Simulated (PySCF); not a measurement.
This PySCF input asks for the NMR shieldings of SMILES C=C([CH2][GeH3])O[SiH2]CC, C5H14GeOSi; the geometry comes from GFN2-xTB.

```python
import basis_set_exchange as bse
import numpy as np
from pyscf import gto, dft
from pyscf.prop import nmr

atoms = """
C    -1.013911   -2.623592    0.670970
C    -1.262970   -1.335946    0.492438
C    -2.612921   -0.698636    0.601405
Ge   -2.542746    1.042372   -0.338533
O    -0.319000   -0.415153    0.164979
Si    1.310648   -0.518070    0.084398
C     1.762784    1.220586   -0.513834
C     3.265247    1.461162   -0.525650
H    -0.022592   -3.029834    0.581286
H    -1.806299   -3.306428    0.914557
H    -2.853288   -0.526415    1.653185
H    -3.388901   -1.351617    0.203942
H    -1.700192    2.038211    0.382557
H    -3.924393    1.633471   -0.411069
H    -2.051784    0.902764   -1.741144
H     1.826860   -0.824872    1.423408
H     1.727653   -1.558501   -0.864191
H     1.286010    1.964007    0.127358
H     1.365938    1.385569   -1.517479
H     3.500683    2.471153   -0.857964
H     3.682843    1.329604    0.469705
H     3.759921    0.759550   -1.193184
"""
names = dict.fromkeys(["C", "Ge", "O", "Si", "H"], "pcSseg-1")
basis = {el: gto.basis.parse(bse.get_basis(n, elements=[el], fmt="nwchem")) for el, n in names.items()}
mol = gto.M(atom=atoms, basis=basis, charge=0, verbose=0)
mf = dft.RKS(mol, xc="PBE0")
mf.grids.level = 2
mf.grids.alignment = dft.numint.BLKSIZE   # the property module wants whole blocks of grid points
mf.conv_tol = 1e-9
mf.kernel()

calc = nmr.RKS(mf)   # GIAO
C = mf.mo_coeff
Co = C[:, mf.mo_occ > 0]
resp = mf.gen_response(singlet=True, hermi=2)
def vind(x):   # induced exchange potential for any number of trial vectors
    d = np.einsum("pi,xij,qj->xpq", C, 2 * x.reshape(-1, C.shape[1], Co.shape[1]), Co, optimize=True)
    return np.einsum("xpq,pi,qj->xij", resp(d - d.transpose(0, 2, 1)), C, Co, optimize=True).ravel()
mo1, _ = nmr.rhf.solve_mo1(calc, with_cphf=vind)
sigma = calc.kernel(mo1)
for i, s in enumerate(sigma):   # ppm
    print("%2d %-2s %9.2f" % (i, mol.atom_pure_symbol(i), np.trace(s) / 3))
```

Question: What does it print?

Answer: 
```
 0 C      96.47
 1 C      22.00
 2 C     165.42
 3 Ge   1578.04
 4 O     200.83
 5 Si    370.01
 6 C     178.83
 7 C     179.98
 8 H      27.38
 9 H      27.34
10 H      29.19
11 H      29.56
12 H      28.09
13 H      28.33
14 H      28.15
15 H      26.87
16 H      26.72
17 H      30.46
18 H      30.51
19 H      30.31
20 H      30.88
21 H      30.91
```

These numbers come from an equivalent density-fitted implementation of the same equations, which agrees with the script to about 0.01 ppm for H and up to a few tenths of a ppm for heavy atoms, so last digits may differ.

Relativistic effects, spin–orbit coupling among them, are left out; they matter for Ge and for the light atoms bonded to it.

Size and cost of the density-fitted run: 237 basis functions, 110 s wall time on 1 thread of an Arm Neoverse N1, shared host; peak memory 1.2 GiB.
